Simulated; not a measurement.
Basis sets compared for BeMe(SeMe) (C₂H₆BeSe). The state is a singlet with charge 0. Geometry r2SCAN-D4/def2-SVP. The program on 4 threads of AMD EPYC 7R43 on a shared host; times are rough, and most runs start from earlier orbitals.

```xyz
10

Be    0.559   -0.630   -0.445
C     0.000   -0.972   -1.987
H     0.091   -0.114   -2.678
H    -1.062   -1.278   -1.997
H     0.564   -1.804   -2.450
Se    1.243   -0.225    1.434
C    -0.164    1.076    1.942
H    -0.101    1.979    1.323
H     0.033    1.341    2.989
H    -1.163    0.627    1.868
```

The 6-31G sets use Cartesian d functions.

Binding counts from free atoms (Be singlet, C triplet, H doublet, Se triplet) in the same basis, without a counterpoise term.

| level | functions | energy (Eh) | HOMO (eV) | LUMO (eV) | binding per atom (eV) | wall time |
| --- | --- | --- | --- | --- | --- | --- |
| HF/STO-3G | 39 | -2466.3599 | -7.07 | 6.04 | 3.50 | 0.25 s |
| HF/6-31G | 68 | -2493.3564 | -8.99 | 2.58 | 2.63 | 0.65 s |
| PBE-D4/def2-SVP | 99 | -2495.2820 | -5.42 | -1.55 | 3.66 | 1.1 s |
| PBE0-D4/def2-SVP | 99 | -2495.3848 | -6.55 | -0.74 | 3.63 | 1.7 s |

(1) Estimate the rows for HF/def2-TZVP, PBE-D4/def2-TZVP, PBE0-D4/def2-TZVP (with forces).

Answers

(1) 
```tsv
level	functions	energy (Eh)	HOMO (eV)	LUMO (eV)	binding per atom (eV)	wall time
HF/def2-TZVP	165	-2493.7802	-9.03	1.60	2.71	2.3 s
PBE-D4/def2-TZVP	165	-2495.6827	-5.52	-1.61	3.65	2.3 s
PBE0-D4/def2-TZVP (with forces)	165	-2495.7825	-6.61	-0.77	3.61	4.4 s
```
